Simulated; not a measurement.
Starting geometry of a relaxation: [AlCl4]−, start shape: square planar.

```xyz
5

Al     0.0000     0.0000     0.0000
Cl     2.1978     0.0000     0.0000
Cl     0.0000     2.1978     0.0000
Cl    -2.1978     0.0000     0.0000
Cl     0.0000    -2.1978     0.0000
```
Charge -1, spin multiplicity 1.

Method: PBE0/def2-TZVPD, restricted.

After 3 energy evaluations the energy has fallen by 0.006 eV and the intended bonds are there, in a shape that is square planar. The end point (D4h): first-order saddle, 96i cm⁻¹. The lowest imaginary mode moves mainly Cl2, Cl3, Cl4, Cl5. The symmetry of the start probably held the run here.
Pushed off the saddle, the structure relaxes by a further 1.78 eV and now the bonds are those of the previous point, in a shape that is tetrahedral (now against before: Al–Cl 2.16 against 2.21 Å; sorted bond angles differing by up to 71°). The end point (Td): minimum.

Final distances Al1–Cl2 2.157 Å, Al1–Cl3 2.157 Å, Al1–Cl4 2.157 Å, Al1–Cl5 2.157 Å; angles at Al1 109, 109, 109, 109, 109, 109°.

Bonds are judged by distance (1.2 times the sum of covalent radii, 1.32 for bridging hydrogen, 1.5 where pieces are held stiffly; atoms across a flat four-ring of two O, N, S or halogen bridges, and doubly bridged s-block atoms, are not joined).
